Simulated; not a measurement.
Reactions of CH$_{6}$AlIn, SMILES `[AlH2][CH2][InH2]`.

Isolated molecules relaxed with PBE0-D4/def2-TZVP; ΔE leaves out vibrations. CBS: MP2 limit from def2 TZ/QZ plus the TZ coupled-cluster correction, frozen cores. This one scheme is used for every species, atoms too. DFT in def2-TZVPP. Open shells (•) are unrestricted, without spin–orbit coupling. Spin–orbit coupling would lower the free atoms: a little for Al, C; strongly for In. def2 core potentials past Kr. Bonds to Ge, In, Se are less sure, by a few kJ/mol each and by 10 to 20 or more in all where they break to atoms, as the def2 sets lack core-valence functions. Scalar relativity is left out up to krypton. One conformer a species, not always the lowest.

| reaction | CCSD(T)/CBS(def2) (eV) |
| --- | --- |
| `[AlH2][CH2][InH2]` + H–F → `F[CH2][InH2]` + `[AlH3]` | 1.56 |
| `[AlH2][CH2][InH2]` + `CCOC#N` → `CC[O][InH2]` + `N#C[CH2][AlH2]` | ? |
| `[AlH2][CH2][InH2]` + CH₃SH → `C[S][AlH2]` + `[CH3][InH2]` | -0.93 |
| `[AlH2][CH2][InH2]` + `N=C(N)O` → `N=C(O)[NH][AlH2]` + `[CH3][InH2]` | ? |
| `[AlH2][CH2][InH2]` + GeH₄ → `[AlH2][CH2][GeH3]` + `[InH3]` | 0.15 |
| `[AlH2][CH2][InH2]` + `C[SiH3]` → `[SiH3][CH2][InH2]` + `[CH3][AlH2]` | 0.14 |
| `[AlH2][CH2][InH2]` → Al• + C• + 6 H• + In• | ? |
| `[AlH2][CH2][InH2]` + CH₃SH → `C[S][InH2]` + `[CH3][AlH2]` | -0.92 |
| `[AlH2][CH2][InH2]` + H₂Se → `[AlH2][SeH]` + `[CH3][InH2]` | -1.08 |
| `[AlH2][CH2][InH2]` + H₂ → `[InH3]` + `[CH3][AlH2]` | -0.06 |

(1) Fill in the missing values. (Best estimate.)

Largest T1 diagnostic: 0.018, for Al•.

Answers

(1) The program gave: `[AlH2][CH2][InH2]` + `CCOC#N` → `CC[O][InH2]` + `N#C[CH2][AlH2]`: -1.03 eV; `[AlH2][CH2][InH2]` + `N=C(N)O` → `N=C(O)[NH][AlH2]` + `[CH3][InH2]`: -0.89 eV; `[AlH2][CH2][InH2]` → Al• + C• + 6 H• + In•: +25.32 eV.

Wall-clock times of runs on species here (2 to 11 atoms): PBE0-D4/def2-TZVPP single point (22 runs), 0.05 to 6 s each on 2 to 4 threads; CCSD(T)/def2-TZVPP single point (22 runs), 0.1 s to 6.5 min each on 2 to 4 threads, plus one NVIDIA H100 GPU for 3 of the runs; PBE0-D4/def2-TZVP relaxation (22 runs), 0.15 s to 1.8 min each on 2 to 4 threads; PBE0-D4/def2-TZVP vibrational analysis (21 runs), 0.15 s to 5.3 min each on 2 to 4 threads. They ran on various AMD EPYC, Arm Neoverse and Intel Xeon processors (where recorded). Some hosts and some GPUs were shared, and the program was a development build.
